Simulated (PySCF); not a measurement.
How a change of structure moves an absorption spectrum

The calculation used TDDFT CAM-B3LYP/def2-SVPD, vertical, gas phase, core orbitals frozen in the response (PySCF). Geometries: GFN2-xTB; one conformer of each isolated species. Triplets are in the Tamm–Dancoff approximation. Ions are computed without counter-ions or solvent.

Parent: `C#CCPC`, with lowest singlet excitation energy 6.28 eV, S1–T1 gap 1.11 eV, mean static polarisability 72.1 au, lowest triplet energy 5.18 eV, LUMO energy 1.22 eV. Its spectrum: 197 nm (f 0.020); 192 nm (f 0.116); 189 nm (f 0.020); 184 nm (f 0.030); 182 nm (f 0.011).

Q: Give the shifts from the parent for: phosphine turned into its sulfide (`C#CC[P@@H](C)=S`); phosphine turned into its P-methylated cation (`C#CC[PH+](C)C`); phosphine turned into its P-ethylated cation (`C#CC[P@@H+](C)CC`); P protonated (`C#CC[PH2+]C`); phosphine turned into its oxide (`C#CC[P@@H](C)=O`).

A: 

| change | SMILES | Δ S1 (eV) | Δ S1−T1 (eV) | Δ α (au) | Δ T1 (eV) | Δ LUMO (eV) |
| --- | --- | --- | --- | --- | --- | --- |
| phosphine turned into its sulfide | C#CC[P@@H](C)=S | -0.43 | -0.48 | +21.4 | +0.05 | -0.27 |
| phosphine turned into its P-methylated cation | C#CC[PH+](C)C | +0.13 | -0.09 | +1.5 | +0.22 | -4.48 |
| phosphine turned into its P-ethylated cation | C#CC[P@@H+](C)CC | +0.15 | -0.08 | +13.4 | +0.22 | -4.35 |
| P protonated | C#CC[PH2+]C | +0.05 | -0.13 | -9.5 | +0.19 | -4.87 |
| phosphine turned into its oxide | C#CC[P@@H](C)=O | +0.30 | +0.03 | -0.7 | +0.27 | -0.09 |

S1 falls most with phosphine turned into its sulfide (-0.43 eV), and it rises most with phosphine turned into its oxide (+0.30 eV). S1 is simply the lowest singlet of each species and needn't be the same kind of state throughout. Over these 5 changes the shifts of S1 and of the HOMO–LUMO gap correlate with r = 0.93.

Lowest levels of each derivative:
- `C#CC[P@@H](C)=S`: 5.85 eV (f 0.013); 5.89 eV (f 0.017); 6.02 eV (f 0.020)
- `C#CC[PH+](C)C`: 6.42 eV (f 0.000); 6.77 eV (f 0.018); 6.93 eV (f 0.001)
- `C#CC[P@@H+](C)CC`: 6.43 eV (f 0.000); 6.77 eV (f 0.017); 6.91 eV (f 0.001)
- `C#CC[PH2+]C`: 6.34 eV (f 0.000); 6.71 eV (f 0.020); 6.88 eV (f 0.001)
- `C#CC[P@@H](C)=O`: 6.59 eV (f 0.000); 6.79 eV (f 0.024); 6.83 eV (f 0.002)

Cost: 6 timed runs behind this (TDDFT CAM-B3LYP/def2-SVPD; inputs of 12 to 19 atoms) took 18 to 86 s of wall time each (median 40 s), on one thread of AMD EPYC 7R43 or Arm Neoverse V2 (where recorded). Some hosts were shared with other jobs, which can slow a run.
